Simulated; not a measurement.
Values are calculated unless marked as measured or tabulated.
All-electron atom: the antimony ion Sb4+ in [Kr] 4d10 5s1.

Code: a radial shooting solver on a logarithmic mesh with Libxc functionals. Model: scalar-relativistic Kohn-Sham, SOGGA, spin-polarised, spherical densities, finite nucleus; open shells are filled with parallel spins first (spin-orbit coupling, left out, can overturn this in heavy ions); Fermi nuclear charge, rms radius 4.6802 fm.

Energy parts (eV):
part                       energy
total                 -176184.859
kinetic                184257.511
electron-nucleus      -424185.263
Hartree                 68252.569
exchange-correlation    -4509.677

Orbitals (lengths in bohr, moments of r in powers of bohr):
orbital  occ.  eigenvalue (eV)     <r^2>
1s up       1        -30331.55  0.001095
1s down     1        -30331.49  0.001095
2s up       1        -4652.362   0.01774
2s down     1        -4652.336   0.01774
2p up       3        -4182.021   0.01401
2p down     3        -4181.992   0.01401
3s up       1        -946.4803    0.1250
3s down     1        -946.4302    0.1250
3p up       3        -793.1253    0.1255
3p down     3        -793.0744    0.1255
3d up       5        -558.8489    0.1107
3d down     5        -558.8042    0.1107
4s up       1        -191.4114    0.7065
4s down     1        -191.2977    0.7054
4p up       3        -144.3950    0.8264
4p down     3        -144.2417    0.8235
4d up       5         -75.9095     1.206
4d down     5         -75.5620     1.190
5s up       1         -50.2857     4.226
5s down     0         -48.8223     4.211

The highest occupied level is 5s up at -50.286 eV. The density falls to 0.001 e/bohr^3 at r = 3.12 bohr. Summed over all electrons, <r^2> = 24.80 bohr^2, which gives a Langevin (diamagnetic) susceptibility term of -19.6 x 10^-6 cm^3/mol. Spin moment in Bohr magnetons: 1. The electron density at the nucleus is 2.148e+05 e/bohr^3 (large components only). For comparison, the ionisation energy in NIST's Atomic Spectra Database is 55.0 eV (semi-empirical). In exact Kohn-Sham theory the highest level is minus the ionisation energy, but local and semilocal functionals leave it too shallow, through self-interaction and a potential that decays too fast; potentials with the right tail come closer. The spin density at the nucleus is 69.27 e/bohr^3 (1s 0.28, 2s 0.11, 3s -0.02, 4s -0.23, 5s 69.13).

Run on one thread of a shared host, so times are rough (Arm Neoverse V2): 0.18 s of CPU time, 0.18 s wall, 14 iterations on 2189 mesh points.
